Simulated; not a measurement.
The calcium ion Ca2+, configuration [He] 2s2 2p4 3s2 3p6 4s2 (not the ground configuration).

Method: non-relativistic Kohn-Sham, TASK exchange with Perdew-Wang LDA correlation, spin-polarised, spherical densities, point nucleus; open shells are filled with parallel spins first; meta-GGA in the generalised Kohn-Sham scheme; computed with a radial shooting solver on a logarithmic mesh with Libxc functionals.

Energy parts (hartree):
total: -648.94498
kinetic: 647.98101
electron-nucleus: -1500.95223
Hartree: 235.93555
exchange-correlation: -31.90930

Orbitals (lengths in bohr, moments of r in powers of bohr):
orbital  occ.  eigenvalue (hartree)      <r>
1s up       1             -150.3233  0.07750
1s down     1             -150.0020  0.07728
2s up       1             -19.00768   0.3532
2s down     1             -18.50454   0.3549
2p up       3             -16.46739   0.3112
2p down     1             -15.78710   0.3150
3s up       1              -3.28613    1.037
3s down     1              -3.24829    1.046
3p up       3              -2.51572    1.070
3p down     3              -2.45650    1.088
4s up       1              -0.75095    2.852
4s down     1              -0.74604    2.864

The highest occupied level is 4s down at -20.301 eV. Summed over all electrons, <r^2> = 29.71 bohr^2, which gives a Langevin (diamagnetic) susceptibility term of -23.5 x 10^-6 cm^3/mol. The spin density at the nucleus is -4.84 e/bohr^3 (1s -10.30, 2s 3.99, 3s 1.34, 4s 0.12), a Fermi contact field of -254 T. Spin moment in Bohr magnetons: 2. The density falls to 0.001 e/bohr^3 at r = 4.29 bohr. The electron density at the nucleus is 5379 e/bohr^3.

Empty levels of this run are not shown, since the potential may be unsettled where no density lies.

The calculation behind this took 0.19 s of wall time on one thread of Arm Neoverse N1. The host was shared with other jobs, which can slow a run.
